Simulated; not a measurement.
Charge is removed step by step from the 6d5/2 level of Mc, starting from [Rn] 5f14 6d(3/2: 4, 5/2: 6) 7s2 7p3. Method: Dirac Kohn-Sham, PBEsol, spin-unpolarised, spherical densities, finite nucleus; open shells fill j = l - 1/2 first; Fermi nuclear charge, rms radius 6.1 fm (estimated from 0.836 A^(1/3) + 0.57 fm); computed with a radial shooting solver on a logarithmic mesh with Libxc functionals.

\begin{tabular}{lrrr}
removed (e) & E - E(0) (eV) & eigenvalue (eV) & E minus straight line (eV) \\ \hline
0 & 0.000 & -17.634 & 0.000 \\
0.25 & 4.729 & -20.223 & -1.021 \\
0.5 & 10.122 & -22.934 & -1.379 \\
0.75 & 16.204 & -25.744 & -1.046 \\
1 & 23.001 & -28.639 & 0.000 \\
\end{tabular}

Removing the whole electron costs 23.001 eV by Delta-SCF, against 17.634 eV from minus the eigenvalue at the starting occupation. Slater's transition state (half an electron removed) gives 22.934 eV. Integrating minus the eigenvalue over the occupation (Janak's theorem) gives 23.001 eV. The mean slope of the eigenvalue, de/dn, is 11.0 eV per electron.

Timing: 5 timed runs behind this took 0.16 to 0.18 s of wall time each (median 0.17 s), on one thread (processor not recorded).
